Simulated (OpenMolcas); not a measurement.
An OpenMolcas run meant for Ac II (ANO-RCC-VDZP, DKH3; inactive shells 1s 2s 2p 3s 3p 3d 4s 4p 4d 4f 5s 5p 5d 6s 6p; intended active space 2 electrons in 6 orbitals (6d 7s)). One step of its input:

```
&CASPT2
Multistate=15 1 2 3 4 5 6 7 8 9 10 11 12 13 14 15
Frozen=20 19
IPEA=2.0
Imaginary=0.1
MaxIter=60
WThr=0.0 0.3 0.05
PrWF=0.5
NoMix
```

The run finished. Its levels beside those of a sound run (SS-CASPT2, IPEA 0.25 Eh, imaginary shift 0.1 Eh (closed shells correlated: 6s 6p)), in cm-1 above each run's lowest level:

```tsv
Level	This run	Usual run
7s2 1S0	0.0	0.0
6d 7s 3D1	5892	4785
6d 7s 3D2	6669	5482
6d 7s 3D3	8819	7711
6d 7s 1D2	10731	8940
6d2 3F2	15252	13219
6d2 3F3	17004	15013
6d2 3F4	19005	17008
6d2 3P0	22286	18249
6d2 3P1	23468	19689
6d2 1G4	23349	21292
6d2 1S0	35170	27753
```

Task: Which setting is unsound, and how much does it matter here?

Result: The IPEA shift is far above its usual 0.25 hartree. Against the sound run the excited levels shown move by 2600 cm-1 on average and by 7400 cm-1 at most.

CASPT2 breaks the degeneracy within a term, and the mean is taken; among the terms shown or strongly mixed into the levels shown the widest spread is 780 cm-1 (6d2 1G, this run). Over all roots computed the reference weight is 0.86 to 0.94 in the sound run; the roots of lowest weight are the least certain, and an intruder state may touch them. Configurations are named by rounded mean occupations; where the s occupation lies near a half they are strongly mixed, a name can repeat and a true partner stay unpaired. A single d shell beside an s shell can misplace configurations of different d count against each other. Only configurations of the active space appear.

Timing: two timed runs behind this took 8.9 s of wall time each, on one thread (processor not recorded). Launch command: `OMP_NUM_THREADS=1 MOLCAS_MEM=2252 MOLCAS_PROJECT=a pymolcas a.inp > a.log`.
